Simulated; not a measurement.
The uranium ion U54+, configuration [Kr] 4d2 (the NIST ground configuration).

All-electron calculation, scalar-relativistic Kohn-Sham, PBEsol, spin-polarised, spherical densities, finite nucleus; open shells are filled with parallel spins first (spin-orbit coupling, left out, can overturn this in heavy ions); Fermi nuclear charge, rms radius 5.8571 fm. Program: a radial shooting solver on a logarithmic mesh with Libxc functionals.

Energy parts (eV):
| part | energy |
|---|---|
| total | -700466.32 |
| kinetic | 832635.44 |
| electron-nucleus | -1655324.72 |
| Hartree | 131633.07 |
| exchange-correlation | -9410.10 |

Orbitals (lengths in bohr, moments of r in powers of bohr):
orbital,occ.,eigenvalue (eV),<r>
1s up,1,-118811.7,0.01366
1s down,1,-118811.6,0.01366
2s up,1,-24593.82,0.05730
2s down,1,-24590.68,0.05730
2p up,3,-20945.62,0.05335
2p down,3,-20942.90,0.05335
3s up,1,-8289.486,0.1462
3s down,1,-8287.653,0.1462
3p up,3,-7267.870,0.1497
3p down,3,-7265.834,0.1496
3d up,5,-6407.040,0.1356
3d down,5,-6404.225,0.1355
4s up,1,-3881.092,0.2934
4s down,1,-3872.807,0.2935
4p up,3,-3505.101,0.3070
4p down,3,-3496.950,0.3071
4d up,2,-3163.081,0.3042
4d down,0,-3154.905,0.3043

The highest occupied level is 4d up at -3163.1 eV. For comparison, the ionisation energy in NIST's Atomic Spectra Database is 3228 eV (theoretical). In exact Kohn-Sham theory the highest level is minus the ionisation energy; the functional's error, spin-orbit coupling or QED terms that a run lacks, the filling of open shells and the uncertainty of a tabulated value can all part the two. The spin density at the nucleus is -78.53 e/bohr^3 (1s -8.72, 2s -62.33, 3s -12.13, 4s 4.65). Summed over all electrons, <r^2> = 1.494 bohr^2, which gives a Langevin (diamagnetic) susceptibility term of -1.18 x 10^-6 cm^3/mol. The electron density at the nucleus is 6.759e+06 e/bohr^3 (large components only). Spin moment in Bohr magnetons: 2. The density falls to 0.001 e/bohr^3 at r = 0.82 bohr.

Cost: the calculation behind this needed 0.19 s of wall time on one thread (processor not recorded).
